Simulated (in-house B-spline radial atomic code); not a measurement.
Checks on a self-consistent run for Md2+, [Rn] 5f13. Method: Dirac-Hartree-Fock, average of configuration, Fermi nucleus of rms radius 5.89206 fm. Calculated with an all-electron radial atomic-structure program (B-spline basis).

| orbital | q | ε (Eh) | <1/r> | <r²> | small-component weight |
| --- | --- | --- | --- | --- | --- |
| 1s1/2 | 2 | -5390.61831 | 146.357 | 0.000198891 | 0.15893 |
| 2s1/2 | 2 | -1052.44764 | 37.8737 | 0.00287997 | 0.038221 |
| 2p1/2 | 2 | -1017.53618 | 37.8889 | 0.00193989 | 0.038463 |
| 2p3/2 | 4 | -791.00611 | 25.403 | 0.00309198 | 0.031132 |
| 3s1/2 | 2 | -277.12612 | 13.6084 | 0.0187128 | 0.013303 |
| 3p1/2 | 2 | -261.10811 | 13.5227 | 0.016651 | 0.013281 |
| 3p3/2 | 4 | -207.18592 | 10.2165 | 0.0226367 | 0.011136 |
| 3d3/2 | 4 | -182.51960 | 10.0986 | 0.0168274 | 0.010991 |
| 3d5/2 | 6 | -172.30929 | 9.50217 | 0.0183915 | 0.010486 |
| 4s1/2 | 2 | -76.43000 | 5.82186 | 0.0851664 | 0.0049776 |
| 4p1/2 | 2 | -68.93911 | 5.71462 | 0.0839871 | 0.0048815 |
| 4p3/2 | 4 | -54.07035 | 4.61406 | 0.108681 | 0.0041072 |
| 4d3/2 | 4 | -42.31946 | 4.43439 | 0.105684 | 0.0038736 |
| 4d5/2 | 6 | -39.68005 | 4.22418 | 0.113223 | 0.0036855 |
| 5s1/2 | 2 | -18.63672 | 2.61317 | 0.351744 | 0.001689 |
| 5p1/2 | 2 | -15.45744 | 2.50122 | 0.375025 | 0.0015868 |
| 5p3/2 | 4 | -11.61482 | 2.08861 | 0.484041 | 0.0012973 |
| 4f5/2 | 6 | -24.19950 | 3.97652 | 0.102015 | 0.0033183 |
| 4f7/2 | 8 | -23.46985 | 3.89786 | 0.105478 | 0.0032402 |
| 5d3/2 | 4 | -6.89676 | 1.86456 | 0.587942 | 0.0010718 |
| 5d5/2 | 6 | -6.31071 | 1.77947 | 0.634216 | 0.0010021 |
| 6s1/2 | 2 | -3.24202 | 1.07826 | 1.75739 | 0.00040295 |
| 6p1/2 | 2 | -2.20653 | 0.96978 | 2.14135 | 0.00033383 |
| 6p3/2 | 4 | -1.56451 | 0.780163 | 3.08257 | 0.00022611 |
| 5f5/2 | 5.5714 | -1.06810 | 1.28017 | 1.3195 | 0.00055748 |
| 5f7/2 | 7.4286 | -0.98026 | 1.23595 | 1.43432 | 0.00052456 |

Electron-electron repulsion V_ee = 12580.1264 hartree.

Question: What total energy follows from the eigenvalues?

Answer: The eigenvalues count the repulsion twice, so E = Σqε - V_ee = -23212.195 - 12580.126 = -35792.322 hartree; the run printed -35792.322.

Question: Does the Dirac virial theorem hold?

Answer: For a point nucleus E = -2c²Σq·w, with w the small-component weight. Here Σq·w = 0.95135 and c = 137.0360, so the ratio E/(-2c²Σq·w) is 1.001725; the finite nucleus accounts for the departure from 1.

Question: What diamagnetic shielding (Lamb formula) and susceptibility (Langevin formula) do the radii give?

Answer: σ = (α²/3)Σq<1/r> = 938.29/(3·137.036²) = 16655 ppm, and χ = -0.79199×10⁻⁶·Σq<r²> = -40.69×10⁻⁶ cm³/mol with Σq<r²> = 51.373 bohr². Both are non-relativistic formulas without the paramagnetism of open shells; for so heavy an element the full relativistic shielding is larger by tens of per cent and can be twice as large.

Cost: a run of the calculation behind this took 2.3 s on one thread (processor not recorded).
